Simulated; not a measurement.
The gradient vanishes at this geometry of TaH3.

```xyz
4

Ta    -0.0074    -0.0126    -0.0006
H      1.7751    -0.0110    -0.0172
H     -0.8203     1.5736    -0.0063
H     -0.9473    -1.5501     0.0240
```
Charge 0, spin multiplicity 3.

Problem. Minimum or saddle, according to PBE/def2-TZVP with def2 ECPs, unrestricted?

Solution. First-order saddle, 93i cm⁻¹. Modes (cm⁻¹): 93i, 737, 756, 1728, 1767, 1803. The lowest imaginary mode moves mainly H4, H2, H3. Stepping along it and relaxing lowers the energy by 0.09 kJ/mol: the bonds are kept, the planar molecule bends into a shallow pyramid, and the point group is then Cs (minimum). At this point <S²> = 2.01. Spin–orbit coupling is left out, which matters for heavy atoms.
